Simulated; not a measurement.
Reactions of C2H5NO2, SMILES `N=C(O)CO`.

Computed with an electronic-structure code on PBE0-D4/def2-TZVP structures; ΔE is electronic, products minus reactants. CCSD(T)/CBS adds triple-zeta CCSD(T) − MP2 to the extrapolated MP2 energy (def2 sets, frozen cores). This one scheme is used for every species, atoms too. Functionals use def2-TZVPP. No spin–orbit coupling; open shells (•) take unrestricted orbitals. Spin–orbit coupling would lower the free atoms: a little for C, O. Bonds to Br are less sure, by a few kJ/mol each and by 10 to 20 or more in all where they break to atoms, as the def2 sets lack core-valence functions. Scalar relativity is left out up to krypton. One conformer a species, not always the lowest.

```csv
reaction,CCSD(T)/CBS(def2) (kJ/mol)
`N=C(O)CO` + HBr → `N=C(Br)CO` + H₂O,4
`N=C(O)CO` → 2 C• + 5 H• + N• + 2 O•,3984
`N=C(O)CO` → `CN=C(O)O`,-11
`N=C(O)CO` + `[SiH3]S` → `OCS[SiH3]` + `N=CO`,25
`N=C(O)CO` + HBr → `N=C(O)CBr` + H₂O,-38
`N=C(O)CO` + H₂S → `N=C(O)CS` + H₂O,?
`N=C(O)CO` + CH₃NH₂ → `CNC(=N)O` + CH₃OH,-10
`N=C(O)CO` → `NCOC=O`,?
`N=C(O)CO` + `N=CF` → `OC/N=C\F` + `N=CO`,20
`N=C(O)CO` + H₂ → `N=CCO` + H₂O,?
```

**Question.** Fill in the missing values. (Best estimate.)

**Answer.** The program gave: `N=C(O)CO` + H₂S → `N=C(O)CS` + H₂O: -45.8 kJ/mol; `N=C(O)CO` → `NCOC=O`: -24.6 kJ/mol; `N=C(O)CO` + H₂ → `N=CCO` + H₂O: -44.1 kJ/mol.

Largest T1 diagnostic: 0.015, for `NCOC=O`.

Wall times of runs on species here (2 to 11 atoms): PBE0-D4/def2-TZVPP single point (19 runs), 0.05 to 4.3 s each; PBE0-D4/def2-TZVP relaxation (19 runs), 0.15 to 57 s each; PBE0-D4/def2-TZVP vibrational analysis (14 runs), 0.15 s to 3 min each; CCSD(T)/def2-TZVPP single point (19 runs), 0.1 s to 3.6 min each. They ran on 2 to 4 threads of various AMD EPYC and Arm Neoverse processors (where recorded). Some hosts were shared, and the program was a development build.
